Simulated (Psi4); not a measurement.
Li, charge -1, singlet (a gas-phase anion, which may not be bound at this level).

Input for Psi4:
```
memory 2 GB

molecule mol {
-1 1
Li    0.000000    0.000000    0.000000
}

set {
  basis 6-31g
  reference rks
}

energy('pbe0')
print_variables()
```

Problem. Give the number of basis functions at the level PBE0/6-31G run with Psi4.

Solution. 9

Problem. What is the computed total energy (PBE0/6-31G)?

Solution. -7.4690 Eh

A gas-phase anion may not be bound at this level; its values then depend on the basis.
